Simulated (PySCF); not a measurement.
Species: C5H11Al.
Atom-mapped SMILES: `[CH3:1][Al:2]1[CH2:3][CH2:4][CH2:5][CH2:6]1` (hydrogens: H7, H8, H9 on C1; H10, H11 on C3; H12, H13 on C4; H14, H15 on C5; H16, H17 on C6)

Cartesian coordinates in Å at the PBE0-D3(BJ)/def2-SVP level; atoms count from 1:
```
atom  x, y, z in Å
C1     2.689    0.019    1.124
Al2    0.879   -0.007    0.378
C3     0.147   -0.783   -1.281
C4    -1.226   -0.089   -1.343
C5    -1.824    0.078    0.065
C6    -0.822    0.761    1.015
H7     2.694    0.173    2.215
H8     3.248   -0.905    0.904
H9     3.269    0.850    0.683
H10    0.723   -0.679   -2.214
H11    0.011   -1.873   -1.132
H12   -1.106    0.916   -1.789
H13   -1.937   -0.624   -1.997
H14   -2.785    0.619    0.007
H15   -2.069   -0.927    0.457
H16   -0.818    1.855    0.837
H17   -1.085    0.633    2.077
```

Linear response at CAM-B3LYP/def2-SVPD (PySCF, frozen core in the response, non-relativistic). Isolated species at its PBE0-D3(BJ)/def2-SVP geometry (one conformer only).

Static isotropic polarisability: 84.09 au (12.46 Å³), principal values 70.1, 82.1, 100.1 au.

Problem. What is the polarisability at 1064 nm and at the sodium D line?

Solution. 84.87 au at 1064 nm (+0.9 %), 86.70 au at 589.3 nm (+3.1 %). The rise at 589.3 nm is 3.37 times that at 1064 nm; a pure ω² law gives 3.26. The lowest singlet lies at 248 nm, shorter than both wavelengths.

Problem. What is the isotropic C6 coefficient between two such molecules, C6 = (3/π)∫α(iω)² dω?

Solution. 2733 au (Eh·bohr⁶) by a ten-point quadrature over imaginary frequencies, which is 1630 eV·Å⁶ or 158 J·nm⁶/mol.

Problem. Which effective excitation energy ω̄ makes London's formula C6 = (3/4)α²ω̄ exact here?

Solution. ω̄ = 4·C6/(3α²) = 0.515 Eh = 14.0 eV. A one-pole form α(ω) = α/(1 − ω²/ω̄²) fitted to the 1064 nm value gives 12.2 eV. London's choice of the ionisation energy (8.85 eV, ΔSCF at the same level) gives C6 = 1730 au, 37 % too low.

Problem. What three-body coefficient follows from the one-pole estimate C9 = (3/4)·α·C6?

Solution. 172000 au. This is an estimate from the two numbers above, not a computed integral.

Problem. What does −C6/R⁶ come to at R = 12 Å between centres?

Solution. -53 J/mol. This is the leading, orientation-averaged term; C8 and higher terms are left out.

Problem. The lowest 10 singlets have (eV, f): 4.99, 0.000; 5.62, 0.001; 5.91, 0.020; 6.52, 0.126; 7.08, 0.005; 7.26, 0.002; 7.61, 0.005; 7.64, 0.103; 7.68, 0.001; 7.75, 0.039. What share of the static polarisability do they carry in the sum over states α = Σ f/ω²?

Solution. 4.63 au, 5.5 % of α; the largest term, 2.21 au, is that of the state at 6.52 eV. Their oscillator strengths add up to 0.30. Higher states carry the rest.

Problem. How anisotropic is the static polarisability, by Δα² = ½[(α1 − α2)² + (α2 − α3)² + (α3 − α1)²]?

Solution. Δα = 26.1 au, or 0.31 of the isotropic value.

Problem. What n − 1 at the D line would an ideal gas of it have at 273.15 K and 1 atm (2.6868 × 10¹⁹ cm⁻³), by n − 1 = 2π·N·α′?

Solution. 21.69 × 10⁻⁴, a formal value whether or not that pressure can be reached.

Hardware: one thread, Intel Xeon at 2.50 GHz (x86_64), on a shared host. Cost: 5.4 min, 1.0 GiB resident at most. This is the whole response run at CAM-B3LYP/def2-SVPD, SCF included.
